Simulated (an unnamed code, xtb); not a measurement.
CH2FSiZn: which of two isomers lies lower

Structure a: the doublet with the links of `F/[SiH]=[CH]/[Zn]`. Structure b: `F[Si][CH2][Zn]`, a doublet. Both are isolated molecules in the gas phase, relaxed with r2SCAN-D4/def2-SVP; the shapes shown needn't be the lowest conformers.

a (Å):

```xyz
6

C    -1.6109    0.7415   -2.2779
F     0.0924    1.6433    0.0029
Si   -0.4882    1.7471   -1.5120
Zn   -2.1346    1.1012   -4.1211
H    -2.0791   -0.1260   -1.7934
H     0.1636    2.9227   -2.1292
```

b (Å):

```xyz
6

C     0.3697   -2.1364   -0.5703
F    -2.2820   -1.9258   -0.8731
Si   -1.1303   -1.3403    0.1609
Zn    1.0193   -1.0890   -2.1898
H     1.2679   -2.1265    0.0743
H     0.2249   -3.1288   -1.0414
```

Energies in hartree; the thermal terms are from r2SCAN-D4/def2-SVP harmonic frequencies (ideal gas, rigid rotor, one conformer each, 298.15 K, 1 atm) and include the zero-point energy:

|  | a | b |
| --- | --- | --- |
| E, CCSD(T)/def2-SVP | −2205.505466 | −2205.528359 |
| zero-point energy | 0.025387 | 0.027359 |
| H(298 K) − E | 0.032030 | 0.033964 |
| G(298 K) − E | −0.005766 | −0.004339 |

Q: Work out ΔE, ΔE₀, ΔH and ΔG for a → b in kcal/mol (1 Eh = 627.51 kcal/mol) and the equilibrium ratio [b]/[a].

A: 1. ΔE = −2205.528359 − (−2205.505466) = −0.022893 Eh = −14.37 kcal/mol.
2. ΔE₀ = ΔE + ΔZPE = −0.022893 + (+0.001972) Eh = −13.13 kcal/mol.
3. ΔH = ΔE + (+0.001934) Eh = −13.15 kcal/mol.
4. ΔG = ΔE + (+0.001427) Eh = −13.47 kcal/mol, so ΔS = (ΔH − ΔG)/T = +4.5 J/(mol K).
5. kT = 0.9442 mEh, so K = [b]/[a] = exp(−ΔG/kT) = exp(+22.73) ≈ 7.5 × 10^9.

Structure b is favoured at this temperature. An error of 1 kcal/mol in ΔG would change K by a factor of 5.4. Mirror images and further conformers aren't counted.

As drawn, b has 1 C–Si, 1 C–H in place of 1 C=Si, 1 Si–H.

Other levels gave ΔE = −11.5 (r2SCAN-D4/def2-SVP); −16.9 (HF/def2-SVP); −11.5 (MP2/def2-SVP) kcal/mol. Open shells are spin-unrestricted, with notable spin contamination. The correlated steps freeze 12 core orbitals; the last core shell of Zn is correlated, in a basis made for valence electrons. Programs: unnamed code.

The unnamed code was a development build.
